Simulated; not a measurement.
Geometry (Å), basis def2-TZVP:
```xyz
4

In    -0.01044    -0.00616    -0.00910
F     -1.68714    -1.02731     0.05021
F      0.00905     1.81001    -0.75829
F      1.64524    -0.80493     0.68177
```

Output of a run of the program:

```
Functional definition: B3LYP
integrals: 0.05 GiB planned
933 factors; their error is unknown
mean field: 0.48 GiB planned
mean field evaluation 1: about -13323.7800 eV, gradient 7.3e1 eV
mean field evaluation 2: about -13286.2457 eV, gradient 1.7e2 eV
mean field evaluation 4: about -13331.9513 eV, gradient 1.6e0 eV
mean field evaluation 8: about -13331.9535 eV, gradient 5.0e-2 eV
mean field evaluation 16: about -13332.0153 eV, gradient 6.9e-5 eV
mean field -13332.01533192 eV, -489.9425266835 hartree, gradient 6.9e-5 eV, S^2 0.000000; 0 other end points of the search recorded, 0 dependent functions left out
the calculation of the forces begins
reference -13332.01560031 eV, -489.9425365465 hartree; 24, 24 occupied and 119, 119 virtual orbitals, 933 factors
relax step   1: F+E_penalty+E_count = -13332.09204452 eV  Δ(F+E_penalty+E_count) = +0.000e0 eV  max|allowed force component| = 6.702e-1 eV/Å  Δτ_max = 0.0000 Å  (26 SCF iters, accepted)
these checks for a lower state are left out or cut short: starts, cluster_reference, orbital_swaps, neighbouring_geometries, increment
integrals: 0.05 GiB planned
933 factors; their error is unknown
mean field: 0.48 GiB planned
mean field -13332.05023892 eV, -489.9438094919 hartree, gradient 1.7e-5 eV, S^2 0.000000; 0 other end points of the search recorded, 0 dependent functions left out
the calculation of the forces begins
reference -13332.05050788 eV, -489.9438193761 hartree; 24, 24 occupied and 119, 119 virtual orbitals, 933 factors
relax step   2: F+E_penalty+E_count = -13332.12759272 eV  Δ(F+E_penalty+E_count) = -3.555e-2 eV  max|allowed force component| = 4.697e-2 eV/Å  Δτ_max = 0.0312 Å  (30 SCF iters, accepted)
these checks for a lower state are left out or cut short: starts, cluster_reference, orbital_swaps, neighbouring_geometries, increment
integrals: 0.05 GiB planned
933 factors; their error is unknown
mean field: 0.48 GiB planned
mean field -13332.05035340 eV, -489.9438136992 hartree, gradient 1.5e-5 eV, S^2 0.000000; 0 other end points of the search recorded, 0 dependent functions left out
the calculation of the forces begins
reference -13332.05062241 eV, -489.9438235851 hartree; 24, 24 occupied and 119, 119 virtual orbitals, 933 factors
relax step   3: F+E_penalty+E_count = -13332.12775380 eV  Δ(F+E_penalty+E_count) = -1.611e-4 eV  max|allowed force component| = 2.049e-3 eV/Å  Δτ_max = 0.0025 Å  (32 SCF iters, accepted)
these checks for a lower state are left out or cut short: starts, cluster_reference, orbital_swaps, neighbouring_geometries, increment
integrals: 0.05 GiB planned
933 factors; their error is unknown
mean field: 0.49 GiB planned
mean field evaluation 32: about -13331.9913 eV, gradient 4.0e-5 eV
mean field -13332.05035545 eV, -489.9438137744 hartree, gradient 1.5e-5 eV, S^2 0.000000; 0 other end points of the search recorded, 0 dependent functions left out
the calculation of the forces begins
reference -13332.05062446 eV, -489.9438236602 hartree; 24, 24 occupied and 119, 119 virtual orbitals, 933 factors
relax step   4: F+E_penalty+E_count = -13332.12775464 eV  Δ(F+E_penalty+E_count) = -8.442e-7 eV  max|allowed force component| = 1.319e-3 eV/Å  Δτ_max = 0.0003 Å  (32 SCF iters, accepted)
integrals: 0.05 GiB planned
933 factors; their error is unknown
mean field: 0.49 GiB planned
mean field -13332.05035545 eV, -489.9438137744 hartree, gradient 1.5e-5 eV, S^2 0.000000; 1 other end points of the search recorded, 0 dependent functions left out
the calculation of the forces begins
reference -13332.05062446 eV, -489.9438236602 hartree; 24, 24 occupied and 119, 119 virtual orbitals, 933 factors
Total energy: -13332.12802365 eV, -489.9466680281 hartree
Atom 0 at    -0.011021    -0.007031    -0.008923 Å, force    -0.000759    -0.001319     0.000381 eV/Å
Atom 1 at    -1.661046    -1.010056     0.048739 Å, force    -0.000078     0.000353    -0.000163 eV/Å
Atom 2 at     0.009528     1.778829    -0.745234 Å, force     0.000352     0.000413    -0.000094 eV/Å
Atom 3 at     1.619259    -0.790125     0.670009 Å, force     0.000485     0.000553    -0.000124 eV/Å
Dipole moment:    -0.000447     0.000152    -0.000160 e Å
```

### Question
Write an input that produces this run.

### Answer
One answer among several that fit: 
Input:
```yaml
crystal:
  periodic: [false, false, false]
  atoms:
    - {symbol: In, position_ang: [-0.01043655, -0.00615772, -0.00910455]}
    - {symbol: F, position_ang: [-1.68713830, -1.02730803, 0.05021013]}
    - {symbol: F, position_ang: [0.00905245, 1.81000910, -0.75828842]}
    - {symbol: F, position_ang: [1.64524248, -0.80492681, 0.68177425]}
basis:
  gaussian:
    orbitals: def2-TZVP
hamiltonian:
  xc: b3lyp
  dispersion: d3bj
relax: {f_tol: 0.002, max_steps: 150}
```
